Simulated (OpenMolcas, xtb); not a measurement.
## A ladder of methods for C2H4AlCl (SMILES C=[CH][AlH][Cl])

The species is C2H4AlCl (8 atoms), meant as a singlet with charge 0. As SMILES, `C=[CH][AlH][Cl]`. Geometry: relaxed at PBE0-D4/def2-TZVP. This is one conformer, not always the lowest.

```xyz
8

C    -0.3605    1.3038   -0.3106
C     0.4556    0.4789    0.3503
Al    0.2796   -1.4373    0.2127
Cl   -1.2642   -2.1561   -1.0229
H    -1.1562    0.9303   -0.9510
H    -0.2768    2.3870   -0.2466
H     1.2268    0.9360    0.9708
H     1.1878   -2.4998    0.9416
```

Quantity: the vertical energy of the triplet above the singlet, in eV. The values are calculated.

| level | kind | program | value (eV) | less CCSD(T)/def2-SVP | CPU time (all runs) |
| --- | --- | --- | --- | --- | --- |
| GFN1-xTB | semi-empirical | xtb | 4.72 | +0.48 | – |
| HF/def2-SVP | Hartree–Fock | OpenMolcas | 3.15 | -1.09 | 19 s |
| SVWN5/def2-SVP | LDA | OpenMolcas | 4.30 | +0.06 | 1.8 min |
| BLYP/def2-SVP | GGA | OpenMolcas | 4.10 | -0.14 | 3 min |
| PBE/def2-SVP | GGA | OpenMolcas | 4.04 | -0.20 | 99 s |
| r2SCAN/def2-SVP | meta-GGA | OpenMolcas | 3.78 | -0.46 | 2.2 min |
| PBE0/def2-SVP | global hybrid | OpenMolcas | 3.92 | -0.32 | 88 s |
| CCSD(T)/def2-SVP, open shells restricted | coupled cluster or CI | OpenMolcas | 4.24 | 0.00 | 90 s |

Differences are taken from CCSD(T)/def2-SVP, open shells restricted for orientation; it has basis-set and higher-order errors of its own. The values span 3.15 to 4.72 eV. The xTB rows lack spin polarisation, so open shells miss the exchange term that lowers them. CPU times are rough (shared hosts, several kinds of processor): they show what a rung costs within a factor of a few.

Hardware for the timed run behind this: one thread of AMD EPYC 7R43 (Zen 3). The machine was shared with other jobs.
